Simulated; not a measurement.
Consider the ligand exchange at the Si–C bond: `C/N=C\[SiH3]` + `S[CH2][GeH3]` → `[SiH3]S[CH2][GeH3]` + `C=NC`.

Isolated molecules relaxed with PBE0-D4/def2-TZVP; ΔE leaves out vibrations. CCSD(T)/CBS adds triple-zeta CCSD(T) − MP2 to the extrapolated MP2 energy (def2 sets, frozen cores). DFT in def2-TZVPP. For Ge outer-core shells are correlated without core-valence functions, which leaves a few kJ/mol of doubt a bond. Scalar relativity is left out up to krypton. One conformer a species, not always the lowest.

```csv
species,BLYP-D4 energy (Eh)
`C/N=C\[SiH3]`,-424.64069
`S[CH2][GeH3]`,-2516.95669
`[SiH3]S[CH2][GeH3]`,-2807.67904
`C=NC`,-133.94483
```

Question: Work out ΔE.

Answer: ΔE = (-2807.67904) + (-133.94483) − (-424.64069) − (-2516.95669) = -0.02649 Eh = -16.6 kcal/mol. CCSD(T)/CBS gives -18.0 kcal/mol.

Question: What do rigid-rotor, harmonic-oscillator terms from PBE0-D4/def2-TZVP frequencies (298.15 K, 1 bar) make of the CCSD(T)/CBS value? (Best estimate.)

Answer: Computed: ΔZPE = +1.5 kcal/mol, ΔH = -16.5 kcal/mol, ΔS = 4 J/(mol·K), ΔG = -16.8 kcal/mol. Modes under 50 cm⁻¹ make the entropy rough.

Largest T1 diagnostic among the species: 0.012.

From BLYP to BHLYP (50 % exact exchange), in def2-TZVPP and without D4, ΔE moves by −1.6 kcal/mol. At CCSD(T), def2-SVP lies +1.5 kcal/mol from the extrapolated value and def2-TZVPP +0.5 kcal/mol.

Wall times of runs on species here (8 to 12 atoms): BLYP-D4/def2-TZVPP single point (4 runs), 1.4 to 3 s each; CCSD(T)/def2-SVP single point (4 runs), 1.7 to 9.1 s each; PBE0-D4/def2-TZVP relaxation (4 runs), 23 to 32 s each; CCSD(T)/def2-TZVPP single point (4 runs), 21 s to 8.3 min each. They ran on 2 to 4 threads of Arm Neoverse V1 or Arm Neoverse V2 (where recorded). Some hosts were shared, so the times are rough. The program was a development build.
